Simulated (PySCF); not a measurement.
**Unknown compound**

The spectra below were simulated for a compound C$_{7}$H$_{10}$F$_{2}$O$_{2}$.

1H NMR (600 MHz, computed): δ 5.57 (m, 1H), 5.06 (m, 1H), 4.40 (m, 1H), 3.79 (s, 3H), 2.65 (m, 1H), 2.32 (m, 1H), 2.30 (m, 1H), 2.19 (m, 1H).

13C{1H} NMR (computed): δ 209.0 (C), 100.0 (CH), 93.9 (CH), 88.5 (CH), 62.3 (CH3), 39.1 (CH2), 32.4 (CH2).

How the numbers were obtained: GFN2-xTB geometry, GIAO PBE0/pcSseg-1 shieldings, in PySCF 2.14 (in vacuum, non-relativistic, averaged over atoms made equivalent by symmetry, fast rotation or ring inversion, a single conformation).

δ = σ(ref) − σ, references computed at the same level: TMS for 1H (31.72 ppm), 13C (186.93 ppm).

Which of these isomers gave the spectra?
A. C[C@@H]1CC(=O)OC[C@H]1C(F)F
B. FC(F)O[C@@]12CCCC[C@@H]1O2
C. CO[C@@H]1[C@@H](F)CCC(=O)[C@@H]1F

Results:

C. 

The formula gives 2 degrees of unsaturation (1 ring in the answer). 7 carbon signals for 7 carbons: no two carbons are equivalent. Carbon types of the structure: 1 × C, 3 × CH, 2 × CH2, 1 × CH3, which accounts for all hydrogens. δC 209.0: ketone carbonyl carbon; the double bond to the heteroatom, with no lone-pair donor beside it, deshields it most. δC 100.0: sp3 CH bonded to F, α to a carbonyl; the inductive effect lowers its shielding. δC 93.9: sp3 CH bonded to F; the inductive effect lowers its shielding. δC 88.5: sp3 CH bonded to O; pulled downfield by the heteroatom. δC 62.3: methyl carbon bonded to O; the inductive effect lowers its shielding.

The others: C[C@@H]1CC(=O)OC[C@H]1C(F)F has carbons computed at 174.6, 122.2, 65.0, 50.8, 38.4, 29.6, 24.5; FC(F)O[C@@]12CCCC[C@@H]1O2 would give 10 signals for carbon-bound and other non-exchanging H, not 8.

Splittings by 19F in the carbon and heteronuclear signals aren't shown, as no couplings were computed. Shifts are as computed. Against solution values, carbons near 30 ppm lie about +3 ppm off and those near 130 ppm about +5 ppm. Of 1309 compounds with measured shifts, 239 miss one by over three times the rms of a fit or turn the order of signals round; such compounds aren't used in these exercises. No couplings were computed; multiplicities are counted from neighbouring protons, with m where these are inequivalent, close in shift, in a saturated or five-membered ring or joined by F or P, and br s for small geminal =CH2 splittings.

Cost: 3 timed runs behind this (PBE0/pcSseg-1 NMR shielding; inputs of 21 atoms) took 56 to 76 s of wall time each, on one thread of Arm Neoverse V1 or Intel Xeon Platinum 8259CL (where recorded). Some hosts were shared with other jobs, which can slow a run.
